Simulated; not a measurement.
Reactions of CH$_{8}$O$_{2}$Si$_{2}$, SMILES `CO[SiH2][SiH2]O`.

Gas-phase electronic energies from the program, PBE0-D4/def2-TZVP geometries. CCSD(T)/CBS adds triple-zeta CCSD(T) − MP2 to the extrapolated MP2 energy (def2 sets, frozen cores). This one scheme is used for every species. Functionals use def2-TZVPP. B3LYP here is the variant with VWN-RPA as its local correlation; programs differ in this. def2 core potentials past Kr. For Br, I, In, Sn, Te outer-core shells are correlated without core-valence functions, which leaves a few kJ/mol of doubt a bond. Scalar relativity is left out up to krypton. One conformer a species, not always the lowest. Close contacts that the SMILES don't draw, and that count in the energies: Br···Al 2.84 Å in `[NH2][AlH][CH2]Br`; Br···Al 2.72 Å in `[OH][AlH][CH2]Br`.

```json
{"reaction": "`CO[SiH2][SiH2]O` + `[SiH3]CS` → `O[SiH2]SC[SiH3]` + `CO[SiH3]`", "B2PLYP (kJ/mol)": "-73", "PBE0-D4 (kJ/mol)": "-67", "HF/CBS(def2) (kJ/mol)": "-79", "B3LYP-D4 (kJ/mol)": "-72"}
{"reaction": "`CO[SiH2][SiH2]O` + `N[Si](O)(Cl)Cl` → `O[SiH2]N[Si](O)(Cl)Cl` + `CO[SiH3]`", "B2PLYP (kJ/mol)": "-91", "PBE0-D4 (kJ/mol)": "-77", "HF/CBS(def2) (kJ/mol)": "-103", "B3LYP-D4 (kJ/mol)": "-89"}
{"reaction": "`CO[SiH2][SiH2]O` + `[F][InH][I]` → `CO[SiH2][SiH](O)F` + `[InH2][I]`", "B2PLYP (kJ/mol)": "-85", "PBE0-D4 (kJ/mol)": "-84", "HF/CBS(def2) (kJ/mol)": "-101", "B3LYP-D4 (kJ/mol)": "-84"}
{"reaction": "`CO[SiH2][SiH2]O` + `C=C[SiH2][SnH3]` → `C=C[SiH2][SiH2]O` + `CO[SiH2][SnH3]`", "B2PLYP (kJ/mol)": "4", "PBE0-D4 (kJ/mol)": "4", "HF/CBS(def2) (kJ/mol)": "1", "B3LYP-D4 (kJ/mol)": "3"}
{"reaction": "`CO[SiH2][SiH2]O` → `O[SiH2]OC[SiH3]`", "B2PLYP (kJ/mol)": "-14", "PBE0-D4 (kJ/mol)": "-5", "HF/CBS(def2) (kJ/mol)": "-20", "B3LYP-D4 (kJ/mol)": "-11"}
{"reaction": "`CO[SiH2][SiH2]O` + `[Br][InH2]` → `CO[SiH2][SiH3]` + `[OH][InH][Br]`", "B2PLYP (kJ/mol)": "48", "PBE0-D4 (kJ/mol)": "52", "HF/CBS(def2) (kJ/mol)": "60", "B3LYP-D4 (kJ/mol)": "52"}
{"reaction": "`CO[SiH2][SiH2]O` + `[NH2][AlH][CH2]Br` → `CO[SiH2][SiH2]N` + `[OH][AlH][CH2]Br`", "B2PLYP (kJ/mol)": "-2", "PBE0-D4 (kJ/mol)": "-4", "HF/CBS(def2) (kJ/mol)": "0", "B3LYP-D4 (kJ/mol)": "-3"}
{"reaction": "`CO[SiH2][SiH2]O` + `C#C[SiH](C)Cl` → `C[SiH2][SiH2]O` + `C#C[SiH](Cl)OC`", "B2PLYP (kJ/mol)": "-14", "PBE0-D4 (kJ/mol)": "-15", "HF/CBS(def2) (kJ/mol)": "-15", "B3LYP-D4 (kJ/mol)": "-14"}
{"reaction": "`CO[SiH2][SiH2]O` + H₂Te → `O[SiH2][TeH]` + `CO[SiH3]`", "B2PLYP (kJ/mol)": "-76", "PBE0-D4 (kJ/mol)": "-69", "HF/CBS(def2) (kJ/mol)": "-84", "B3LYP-D4 (kJ/mol)": "-71"}
{"reaction": "`CO[SiH2][SiH2]O` → `OC[SiH](O)[SiH3]`", "B2PLYP (kJ/mol)": "99", "PBE0-D4 (kJ/mol)": "85", "HF/CBS(def2) (kJ/mol)": "117", "B3LYP-D4 (kJ/mol)": "97"}
```

Task: Give the CCSD(T)/CBS values in the same order. (An estimate is asked.)

Result: the program gave: -75, -91, -83, 4, -14, 44, -3, -14, -77, 95 kJ/mol.

Largest T1 diagnostic: 0.014, for `[OH][InH][Br]`.

Wall-clock times of runs on species here (3 to 14 atoms): PBE0-D4/def2-TZVPP single point (25 runs), 0.25 to 14 s each on 2 to 4 threads, plus one NVIDIA H100 GPU for 3 of the runs; B3LYP-D4/def2-TZVPP single point (25 runs), 0.35 to 18 s each on 2 to 4 threads, plus one NVIDIA H100 GPU for 3 of the runs; PBE0-D4/def2-TZVP relaxation (25 runs), 1.4 to 76 s each on 2 to 4 threads, plus one NVIDIA H100 GPU for 4 of the runs; CCSD(T)/def2-TZVPP single point (25 runs), 0.75 s to 6.6 min each on 2 to 4 threads, plus one NVIDIA H100 GPU for 4 of the runs; PBE0-D4/def2-TZVP vibrational analysis (14 runs), 1.5 s to 2.9 min each on 2 to 4 threads. They ran on various AMD EPYC, Arm Neoverse and Intel Xeon processors (where recorded). Some hosts and some GPUs were shared, so the times are rough. The program was a development build.
